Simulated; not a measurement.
Breaking the Al1–Br4 bond in AlBrFH (SMILES [F][AlH][Br]) (multiplicity 1 held, fragments rigid). Energies count from the point at 2.246 Å.
Geometry at that point (charge 0, multiplicity 1):
```tsv
atom	x (Å)	y (Å)	z (Å)
Al	0.1426	-1.0219	0.6860
H	-0.7458	-2.2864	0.8733
F	1.5677	-0.9021	1.5014
Br	-0.4348	0.6768	-0.6658
```

Restricted levels (R-, RO-) in cc, def2 and unpolarised 6-31G sets keep to the state of the molecule at rest. Unrestricted levels (U-) break spin symmetry where that is lower. Active spaces are followed from a long bond inwards. Levels need not reach the same state.

Correlated levels freeze the cores. Filled d and f shells under p-block atoms count as core.

Codes used: the program. Values without a source in brackets are computed.

```csv
level,energy at R = 7.189 Å (kJ/mol)
U-r2SCAN/def2-TZVPP,431.0
U-B3LYP/def2-TZVPP,418.3
U-wB97X-V/def2-TZVPP,451.2
R-MP2/def2-TZVPP,528.3
U-MP2/def2-TZVPP,451.0
R-CCSD(T)/def2-TZVPP,195.6
"CASSCF(6,4)/def2-TZVPP",___
"FIC-MRCISD on CASSCF(6,4)/def2-TZVPP",429.0
"FIC-MRCISD+Q on CASSCF(6,4)/def2-TZVPP",437.6
```

The R-CCSD(T) value lies far below the other levels shown because coupled cluster on a closed-shell reference breaks down at so long a bond: it is a failure of the method, not the bond's true energy.

What belongs in the gaps?


- CASSCF(6,4)/def2-TZVPP, energy at R = 7.189 Å (kJ/mol): 388.0

Doubts at one or more of the structures used: a spin-contaminated determinant (U-r2SCAN/def2-TZVPP, U-B3LYP/def2-TZVPP, U-wB97X-V/def2-TZVPP, U-MP2/def2-TZVPP); a restricted determinant that unrestricted orbitals would lower (R-MP2/def2-TZVPP, R-CCSD(T)/def2-TZVPP); other coupled-cluster roots lie near (R-CCSD(T)/def2-TZVPP); T1 above 0.05 (R-CCSD(T)/def2-TZVPP); active orbitals that take no part (CASSCF(6,4)/def2-TZVPP, FIC-MRCISD on CASSCF(6,4)/def2-TZVPP, FIC-MRCISD+Q on CASSCF(6,4)/def2-TZVPP).
